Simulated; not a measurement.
Results of a calculation; reference values are marked as such.
Coulomb parameter of the 6d shell of the seaborgium ion Sg+ in the model configuration [Rn] 5f14 6d4 7s1, as a second difference U = [E(n + 0.5) + E(n - 0.5) - 2 E(n)] / (0.5)^2 with all orbitals relaxed. "Bare": the charge of the atom changes with n. "Screened": the 7s shell takes up the change at fixed total charge, which measures U(6d,6d) + U(7s,7s) - 2 U(6d,7s). Code: a radial shooting solver on a logarithmic mesh with Libxc functionals. Model: scalar-relativistic Kohn-Sham, PBEsol, spin-unpolarised, spherical densities, finite nucleus; Fermi nuclear charge, rms radius 5.97 fm (estimated from 0.836 A^(1/3) + 0.57 fm).

[
 {"case": "start", "configuration": "[Rn] 5f14 6d4 7s1", "E - E(n) (eV)": "0.000"},
 {"case": "bare +0.5", "configuration": "[Rn] 5f14 6d4.5 7s1", "E - E(n) (eV)": "-4.427"},
 {"case": "bare -0.5", "configuration": "[Rn] 5f14 6d3.5 7s1", "E - E(n) (eV)": "6.577"},
 {"case": "screened +0.5", "configuration": "[Rn] 5f14 6d4.5 7s0.5", "E - E(n) (eV)": "1.370"},
 {"case": "screened -0.5", "configuration": "[Rn] 5f14 6d3.5 7s1.5", "E - E(n) (eV)": "-1.293"}
]

U(bare) = 8.599 eV, U(screened by 7s) = 0.309 eV, against the Slater integral F0(6d,6d) = 11.199 eV with frozen orbitals.

Run times: 5 timed runs behind this needed 0.21 to 0.23 s of wall time each (median 0.22 s), on one thread (processor not recorded).
